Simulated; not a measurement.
`[OH][GeH2][GeH2][OH]` + `C[Se][SiH](O)F` → `C[Se][GeH2][OH]` + `[OH][GeH2][SiH](O)F`  (redistribution)

Gas-phase electronic energies from the program, PBE0-D4/def2-TZVP geometries. CCSD(T)/CBS is the MP2 limit (def2-TZVPP, def2-QZVPP) plus CCSD(T) − MP2 in def2-TZVPP, frozen cores. DFT in def2-TZVPP. B3LYP here is the variant with VWN-RPA as its local correlation; programs differ in this. For Ge, Se outer-core shells are correlated without core-valence functions, which leaves a few kJ/mol of doubt a bond. Scalar relativity is left out up to krypton. Each species was taken in one conformer, which may not be the lowest.

```tsv
level	ΔE (kcal/mol)
ωB97X-V	4.3
B3LYP	4.7
CCSD/def2-TZVPP	4.6
SCS-MP2/def2-QZVPP	5.0
```

(1) What does CCSD(T)/CBS give? (An estimate is asked.)

Largest T1 diagnostic among the species: 0.012.

Answers

(1) The program gave: +4.8 kcal/mol. The listed levels differ from it by -0.5, -0.1, -0.2, 0.2 kcal/mol.

CCSD(T)/CBS has its own doubt, a few kJ/mol and more with outer-core shells, so smaller differences from it don't rank the levels.

Wall-clock times of runs on species here (10 atoms): PBE0-D4/def2-TZVPP single point (4 runs), 2.9 to 4.2 s each; CCSD(T)/def2-TZVPP single point (4 runs), 3.1 to 4.5 min each. They ran on 4 threads of AMD EPYC 7B13 or Arm Neoverse V2. The hosts were shared with other jobs. The program was a development build.
